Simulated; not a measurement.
Numerical settings for neutral moscovium, [Rn] 5f14 6d10 7s2 7p3. Method: scalar-relativistic Kohn-Sham, BLYP, spin-polarised, spherical densities, finite nucleus; open shells are filled with parallel spins first (spin-orbit coupling, left out, can overturn this in heavy ions); Fermi nuclear charge, rms radius 6.1 fm (estimated from 0.836 A^(1/3) + 0.57 fm); computed with a radial shooting solver on a logarithmic mesh with Libxc functionals. The defaults (mesh step 0.008 in ln r, mesh end at 40 bohr or more with all orbitals vanishing there, Anderson mixing 0.5 over 9 steps, residual threshold near 1e-9 with the energy settled to 1e-9 hartree or 1e-11 of itself, here a cap of 96 iterations) give E = -50428.320 hartree and 7p at -4.528 eV in 14 iterations. Run on one thread of a shared host, so times are rough (Arm Neoverse N1): 0.49 s of CPU time, 0.49 s wall, 14 iterations on 2440 mesh points. Changes against that run (0 stands for a change within the tolerance of the run):

setting                     iterations         converged  E (mhartree)  e(7p) (meV)  CPU (s)
mesh step in ln r 0.03              14               yes       +0.0531            0     0.16
mesh step in ln r 0.2                4                no      diverged            -     0.04
mesh step in ln r 0.12               2                no      diverged            -     0.02
mesh end (bohr) 12                  14               yes       +0.0772        +6.83     0.46
mesh end (bohr) 3                   14  level above zero     +3.71e+03     +3.3e+04      0.4
residual threshold 1e-05            11               yes             0      -0.0702     0.43
residual threshold 1e-13            70               yes             0            0      1.1
mixing 0.01                         28               yes             0            0     0.86
linear mixing, mixing 1             96                no     +1.32e+06    +4.54e+03        9
linear mixing, mixing 0.05          96                no         -61.9        -15.8        3
mixing history 2                    21               yes             0            0     0.63
iteration cap 2                      2                no     -5.68e+03    -4.07e+03     0.11

Settled on a wrong energy, with an occupied level pushed above zero by the early mesh end: mesh end (bohr) 3 (+3.71 hartree). Apart from these: no run marked as converged misses the energy by more than 1 mhartree. A mesh that ends early acts as a hard wall.
